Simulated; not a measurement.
Reactions of CH7ClOSi2, SMILES `O[SiH2]C([SiH3])Cl`.

Gas-phase electronic energies from the program, PBE0-D4/def2-TZVP geometries. CBS: MP2 limit from def2 TZ/QZ plus the TZ coupled-cluster correction, frozen cores. This one scheme is used for every species. Functionals use def2-TZVPP. def2 core potentials past Kr. For In, Sn outer-core shells are correlated without core-valence functions, which leaves a few kJ/mol of doubt a bond. One conformer a species, not always the lowest.

```tsv
reaction	r2SCAN-D4 (kJ/mol)	PBE-D4 (kJ/mol)	B2PLYP (kJ/mol)	CCSD(T)/CBS(def2) (kJ/mol)
`O[SiH2]C([SiH3])Cl` + `OC[SiH2]Cl` → `[SiH3]OC[SiH2]Cl` + `O[SiH2]CCl`	-84	-72	-94	-86
`O[SiH2]C([SiH3])Cl` + `[CH3][In]([OH])[F]` → `[CH3][In]([F])[O][SiH3]` + `O[SiH2]CCl`	-103	-88	-112	-106
`O[SiH2]C([SiH3])Cl` + `C=C(C)F` → `C=C(C)[SiH3]` + `O[SiH2]C(F)Cl`	43	40	39	41
`O[SiH2]C([SiH3])Cl` + `O[SiH2][SiH2]F` → `O[SiH2][SiH2][SiH2]F` + `OC([SiH3])Cl`	154	135	165	169
`O[SiH2]C([SiH3])Cl` + `O[CH2][AlH][Cl]` → `[SiH3]O[CH2][AlH][Cl]` + `O[SiH2]CCl`	-99	-87	-99	-96
`O[SiH2]C([SiH3])Cl` + `FBOC[SiH3]` → `[SiH3]BOC[SiH3]` + `O[SiH2]C(F)Cl`	262	244	269	273
`O[SiH2]C([SiH3])Cl` + HCl → `[SiH3]C(Cl)Cl` + silanol	85	81	79	86
`O[SiH2]C([SiH3])Cl` + `[OH][SnH2][Cl]` → `[SiH3][O][SnH2][Cl]` + `O[SiH2]CCl`	-100	-86	-107	-103
`O[SiH2]C([SiH3])Cl` + `O=CCO` → `O=CC[SiH2]O` + `OC([SiH3])Cl`	-9	-8	-7	-2
`O[SiH2]C([SiH3])Cl` + `[SH][SnH3]` → `[SiH3][S][SnH3]` + `O[SiH2]CCl`	-65	-63	-64	-65
```

Largest T1 diagnostic: 0.016, for `[CH3][In]([OH])[F]`.

Wall times of runs on species here (2 to 14 atoms): PBE-D4/def2-TZVPP single point (25 runs), 0.25 to 9.1 s each on 2 to 4 threads; CCSD(T)/def2-TZVPP single point (25 runs), 0.25 s to 18 min each on 2 to 4 threads, plus one NVIDIA H100 GPU for 2 of the runs. They ran on various AMD EPYC, Arm Neoverse and Intel Xeon processors (where recorded). Some hosts and some GPUs were shared, and the program was a development build.
